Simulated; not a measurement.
`COB(C)O` + `N[SiH2]I` → `CB(O)[SiH2]I` + `CON`  (formal exchange of groups at a B–O bond)

Gas-phase electronic energies from the program, PBE0-D4/def2-TZVP geometries. CCSD(T)/CBS is the MP2 limit (def2-TZVPP, def2-QZVPP) plus CCSD(T) − MP2 in def2-TZVPP, frozen cores. This one scheme is used for every species. DFT in def2-TZVPP. B3LYP here is the variant with VWN-RPA as its local correlation; programs differ in this. def2 core potentials past Kr. For I outer-core shells are correlated without core-valence functions, which leaves a few kJ/mol of doubt a bond. One conformer a species, not always the lowest.

```
             level  ΔE (kJ/mol)  difference from CCSD(T)/CBS
           PBE0-D4        411.5                        -18.5
          B3LYP-D4        419.6                        -10.4
           ωB97X-V        416.1                        -13.9
            B2PLYP        431.0                          1.0
             B3LYP        420.9                         -9.1
     HF/def2-TZVPP        452.8                         22.8
SCS-MP2/def2-TZVPP        436.9                          6.9
   CCSD/def2-TZVPP        430.7                          0.7
SCS-MP2/def2-QZVPP        440.6                         10.6
    CCSD/CBS(def2)        435.0                          5.0
       CCSD(T)/CBS        430.0                            0
```

Largest T1 diagnostic among the species: 0.012.

From PBE to PBE0 (25 % exact exchange), in def2-TZVPP and without D4, ΔE moves by +17.2 kJ/mol. In def2-TZVPP, CCSD(T) changes the Hartree–Fock value by −27.1 kJ/mol (the triples alone add −5.0 kJ/mol) and MP2 changes it by −7.6 kJ/mol.

CCSD(T)/CBS has its own doubt, a few kJ/mol and more with outer-core shells, so smaller differences from it don't rank the levels.

Wall times of runs on species here (7 to 12 atoms): PBE0-D4/def2-TZVPP single point (4 runs), 1.9 to 2.7 s each on 2 to 4 threads; CCSD(T)/def2-TZVPP single point (4 runs), 3.1 s to 2.6 min each on 2 to 4 threads, plus one NVIDIA H100 GPU for one of the runs. They ran on various AMD EPYC, Arm Neoverse and Intel Xeon processors (where recorded). Some hosts and some GPUs were shared, so the times are rough. The program was a development build.
